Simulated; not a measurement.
An input meant for Si4H8⁻ (charge -1, doublet; atoms displaced at random, 0.08 Å in each coordinate).

```yaml
crystal:
  periodic: [false, false, false]
  atoms:
    - {symbol: Si, position_ang: [-2.448779, -3.078145, -0.044509]}
    - {symbol: Si, position_ang: [2.949479, 2.326231, 0.726073]}
    - {symbol: Si, position_ang: [1.573963, -0.948320, -3.201156]}
    - {symbol: Si, position_ang: [-1.936645, 1.952359, 2.374896]}
    - {symbol: H, position_ang: [-2.471151, 2.427551, 5.537090]}
    - {symbol: H, position_ang: [3.165726, -3.517458, -4.471196]}
    - {symbol: H, position_ang: [4.794988, 0.314720, 3.010337]}
    - {symbol: H, position_ang: [-1.499613, -4.846868, 2.035633]}
    - {symbol: H, position_ang: [4.873559, 4.664994, 0.391983]}
    - {symbol: H, position_ang: [-3.570414, 3.726924, 0.683082]}
    - {symbol: H, position_ang: [0.143914, 0.034285, -5.490082]}
    - {symbol: H, position_ang: [-5.501259, -3.763324, -1.019939]}
basis:
  gaussian: {orbitals: cc-pVDZ}
total_charge: -1
magnetization: {spin_polarized: true, initial_magnetization: 1}
hamiltonian: {xc: {name: SPW92}}
output: {forces: true}
```

```sh
$ dft run in.yaml --threads 4 --pin off --events-out ev --progress --plain --max-ram 3916MiB
```

Output, abridged:

```
Functional definition: SPW92
1416 factors; their error is unknown
mean field evaluation 1: about -31444.6112 eV, gradient 3.9e1 eV
mean field evaluation 2: about -31251.9620 eV, gradient 9.8e1 eV
mean field evaluation 4: about -31308.6720 eV, gradient 8.0e1 eV
mean field evaluation 8: about -31480.4240 eV, gradient 2.4e0 eV
mean field evaluation 16: about -31481.0440 eV, gradient 2.4e-3 eV
mean field evaluation 32: about -31463.3007 eV, gradient 2.8e1 eV
mean field evaluation 64: about -31480.7805 eV, gradient 1.4e-5 eV
mean field evaluation 96: about -31476.3774 eV, gradient 6.5e0 eV
mean field evaluation 128: about -31479.9602 eV, gradient 5.5e0 eV
mean field evaluation 160: about -31480.6442 eV, gradient 2.2e0 eV
mean field evaluation 192: about -31480.5898 eV, gradient 3.2e-1 eV
mean field -31481.04398006 eV, -1156.9070276491 hartree, gradient 2.4e-6 eV, S^2 4.532834; 12 other end points of the search recorded, 0 dependent functions left out
reference -31481.04407791 eV, -1156.9070312452 hartree; 33, 32 occupied and 79, 80 virtual orbitals, 1416 factors
Total energy: -31481.04407791 eV, -1156.9070312452 hartree
Atom 0 at    -2.448779    -3.078145    -0.044509 Å, force    -0.097431    -0.831043     0.769422 eV/Å
Atom 1 at     2.949479     2.326231     0.726073 Å, force     0.742270     0.489519     0.120889 eV/Å
Atom 2 at     1.573963    -0.948320    -3.201156 Å, force    -0.427455    -0.053135    -1.294322 eV/Å
Atom 3 at    -1.936645     1.952359     2.374896 Å, force    -0.660111     0.767456    -0.108992 eV/Å
Atom 4 at    -2.471151     2.427551     5.537090 Å, force     0.107425    -0.089271    -0.705777 eV/Å
Atom 5 at     3.165726    -3.517458    -4.471196 Å, force    -0.338251     0.567689     0.267530 eV/Å
Atom 6 at     4.794988     0.314720     3.010337 Å, force    -0.218440     0.240888    -0.270388 eV/Å
Atom 7 at    -1.499613    -4.846868     2.035633 Å, force    -0.473933     0.821644    -0.992514 eV/Å
Atom 8 at     4.873559     4.664994     0.391983 Å, force    -0.681212    -0.804449     0.118370 eV/Å
Atom 9 at    -3.570414     3.726924     0.683082 Å, force     0.681015    -0.736791     0.735105 eV/Å
Atom 10 at     0.143914     0.034285    -5.490082 Å, force     0.733075    -0.493142     1.144460 eV/Å
Atom 11 at    -5.501259    -3.763324    -1.019939 Å, force     0.633047     0.120635     0.216216 eV/Å
Dipole moment:     0.125745     0.018208     0.031074 e Å
```

In this input the geometry is stretched to more than twice its size. The run converged. The result belongs to that input, not to the species as meant.

The highest occupied level of an anion often lies above zero with these methods, and sets without diffuse functions describe the outer electron poorly. The charge -1 doublet is spin-contaminated (final ⟨S²⟩ up to 4.53, 0.75 for a pure state).

Timing: the run behind this (12 atoms in its input) took 9.5 s of wall time on 4 threads of Arm Neoverse V1. The host was shared, so the time is rough. The program was a development build.
